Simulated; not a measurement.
System: trichloro(methoxy)silane, CH3Cl3OSi, charge 0, multiplicity 1. SMILES: CO[Si](Cl)(Cl)Cl

Atoms: Si1, Cl2, Cl3, Cl4, O5, C6, H7, H8, H9. Bonds: Si1-Cl2, Si1-Cl3, Si1-Cl4, Si1-O5, O5-C6, C6-H7, C6-H8, C6-H9.

Optimised bond lengths (Å) and angles (degrees) at several levels: HF/def2-TZVP with the program; PBE/def2-TZVP with the program; B3LYP-D3(BJ)/def2-TZVP with the program; PBE0/def2-TZVP with the program; wB97X-V/def2-TZVP with the program.

```
coordinate   HF/def2-TZVP  PBE/def2-TZVP  B3LYP-D3(BJ)/def2-TZVP  PBE0/def2-TZVP  wB97X-V/def2-TZVP
-----------  ------------  -------------  ----------------------  --------------  -----------------
Si1-Cl2             2.035            ___                   2.045           2.034              2.033
Si1-Cl4             2.021            ___                   2.028           2.018              2.017
Si1-O5              1.583            ___                   1.611           1.608              1.610
O5-C6               1.408            ___                   1.428           1.417              1.426
C6-H7               1.079            ___                   1.088           1.089              1.090
C6-H8               1.082            ___                   1.091           1.093              1.094
Cl2-Si1-Cl3         107.9          107.8                   107.8           107.8              107.7
Cl2-Si1-Cl4         109.6            ___                   109.9           109.9              109.9
Cl2-Si1-O5          110.9            ___                   110.8           111.0              110.8
Cl4-Si1-O5          108.1            ___                   107.5           107.2              107.6
Si1-O5-C6           131.4            ___                   126.1           126.2              125.4
```

### Question
Fill in the missing entries.

### Answer

- Si1-Cl2, PBE/def2-TZVP: 2.052
- Si1-Cl4, PBE/def2-TZVP: 2.035
- Si1-O5, PBE/def2-TZVP: 1.628
- O5-C6, PBE/def2-TZVP: 1.435
- C6-H7, PBE/def2-TZVP: 1.097
- C6-H8, PBE/def2-TZVP: 1.101
- Cl2-Si1-Cl4, PBE/def2-TZVP: 110.0
- Cl2-Si1-O5, PBE/def2-TZVP: 111.2
- Cl4-Si1-O5, PBE/def2-TZVP: 106.7
- Si1-O5-C6, PBE/def2-TZVP: 124.8
